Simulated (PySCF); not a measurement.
Field gradients from PBE0/pcSseg-1 densities (PySCF, non-relativistic) at GFN2-xTB geometries, isolated species, one conformer each; χzz is the principal value of largest magnitude, with Q(17O) = −0.0256 b, Q(35Cl) = −0.0817 b, Q(14N) = 0.02044 b. GFN2-xTB bond lengths can be off by several hundredths of an ångström, more for odd bonds, and the gradients follow them. A larger basis could move these couplings by a tenth or more.

**Question.** Rank these 17O sites by the size of the quadrupole coupling, smallest first.
A. O6 (carbonyl oxygen) in `[CH2:1]=[CH:2][Si@@:3]([OH:4])([CH:5]=[O:6])[SiH2:7][NH:8][SiH3:9]`
B. O6 (siloxane oxygen) in `[CH3:1][CH2:2][Si:3]([NH2:4])([NH2:5])[O:6][SiH2:7][O:8][SiH3:9]`
C. O4 (aldehyde oxygen) in `[CH3:1][C@:2]1([CH:3]=[O:4])[O:5][SiH2:6][N:7]([SiH3:8])[SiH2:9]1`
D. The silyl ether oxygen of `CO[Si@H](CCl)[SiH2][SiH2]Cl`
E. The aldehyde oxygen of `O=CC[SiH2]C(Cl)(Cl)Cl`
F. The silanol oxygen of `O[Si@H]1CN[SiH2]N1`

**Answer.** B (5.833 MHz), F (9.008 MHz), D (10.30 MHz), C (11.67 MHz), E (12.21 MHz), A (12.87 MHz).

**Question.** Rank these 35Cl sites by the size of the quadrupole coupling, smallest first.
A. Cl5 (silicon-bound chlorine) in `[CH3:1][O:2][Si@@H:3]([SiH2:4][Cl:5])[SiH2:6][CH2:7][Cl:8]`
B. The chlorine of a CCl3 group of `O=CC[SiH2]C(Cl)(Cl)Cl`
C. Cl5 (alkyl chlorine) in `[CH3:1][O:2][Si@H:3]([CH2:4][Cl:5])[SiH2:6][SiH2:7][Cl:8]`

**Answer.** A (40.64 MHz), C (73.39 MHz), B (81.03 MHz).

**Question.** These 14N couplings (χzz in MHz, η) are listed in rising order: (-4.869, 0.39); (-4.183, 0.40); (-3.620, 0.23); (-3.340, 0.50); (-2.828, 0.12). Assign them to: the nitrogen bridging silicon atoms of `C=C[Si@@](O)(C=O)[SiH2]N[SiH3]`; the nitrogen bridging silicon atoms of `O=C[C@H]1C[SiH2]N([SiH3])[SiH2]O1`; the silicon-bound nitrogen of `CN[SiH](NC)[Si](O)(O)[SiH3]`; N6 (nitrogen bridging silicon atoms) in `[OH:1][Si@H:2]1[CH2:3][NH:4][SiH2:5][NH:6]1`; the silicon-bound nitrogen of `CC[Si](N)(N)O[SiH2]O[SiH3]`.

**Answer.** -4.869 MHz, η 0.39: the silicon-bound nitrogen of `CN[SiH](NC)[Si](O)(O)[SiH3]`; -4.183 MHz, η 0.40: the silicon-bound nitrogen of `CC[Si](N)(N)O[SiH2]O[SiH3]`; -3.620 MHz, η 0.23: the nitrogen bridging silicon atoms of `C=C[Si@@](O)(C=O)[SiH2]N[SiH3]`; -3.340 MHz, η 0.50: N6 (nitrogen bridging silicon atoms) in `[OH:1][Si@H:2]1[CH2:3][NH:4][SiH2:5][NH:6]1`; -2.828 MHz, η 0.12: the nitrogen bridging silicon atoms of `O=C[C@H]1C[SiH2]N([SiH3])[SiH2]O1`.

All sites together:

```
nucleus                                                                                        site  Vzz (au)     η  χzz (MHz)
    17O                                       the silyl ether oxygen of CO[Si@H](CCl)[SiH2][SiH2]Cl     1.713  0.43     -10.30
    17O  O6 (carbonyl oxygen) in [CH2:1]=[CH:2][Si@@:3]([OH:4])([CH:5]=[O:6])[SiH2:7][NH:8][SiH3:9]    -2.140  0.62      12.87
    17O                                                    the silanol oxygen of O[Si@H]1CN[SiH2]N1     1.498  0.40     -9.008
    17O   O4 (aldehyde oxygen) in [CH3:1][C@:2]1([CH:3]=[O:4])[O:5][SiH2:6][N:7]([SiH3:8])[SiH2:9]1    -1.940  0.47      11.67
    17O    O6 (siloxane oxygen) in [CH3:1][CH2:2][Si:3]([NH2:4])([NH2:5])[O:6][SiH2:7][O:8][SiH3:9]     0.970  0.21     -5.833
    17O                                                the aldehyde oxygen of O=CC[SiH2]C(Cl)(Cl)Cl    -2.030  0.55      12.21
   35Cl                                       the chlorine of a CCl3 group of O=CC[SiH2]C(Cl)(Cl)Cl     4.221  0.02     -81.03
   35Cl           Cl5 (alkyl chlorine) in [CH3:1][O:2][Si@H:3]([CH2:4][Cl:5])[SiH2:6][SiH2:7][Cl:8]     3.823  0.05     -73.39
   35Cl  Cl5 (silicon-bound chlorine) in [CH3:1][O:2][Si@@H:3]([SiH2:4][Cl:5])[SiH2:6][CH2:7][Cl:8]     2.117  0.01     -40.64
    14N                       the nitrogen bridging silicon atoms of C=C[Si@@](O)(C=O)[SiH2]N[SiH3]    -0.754  0.23     -3.620
    14N                    the nitrogen bridging silicon atoms of O=C[C@H]1C[SiH2]N([SiH3])[SiH2]O1    -0.589  0.12     -2.828
    14N                                   the silicon-bound nitrogen of CN[SiH](NC)[Si](O)(O)[SiH3]    -1.014  0.39     -4.869
    14N         N6 (nitrogen bridging silicon atoms) in [OH:1][Si@H:2]1[CH2:3][NH:4][SiH2:5][NH:6]1    -0.696  0.50     -3.340
    14N                                    the silicon-bound nitrogen of CC[Si](N)(N)O[SiH2]O[SiH3]    -0.871  0.40     -4.183
```

Time and hardware: 9 timed runs behind this (PBE0/pcSseg-1 NMR shielding; inputs of 13 to 23 atoms) took 19 s to 2.3 min of wall time each (median 93 s), on one thread of Arm Neoverse N1 or Arm Neoverse V1. The hosts were shared with other jobs.
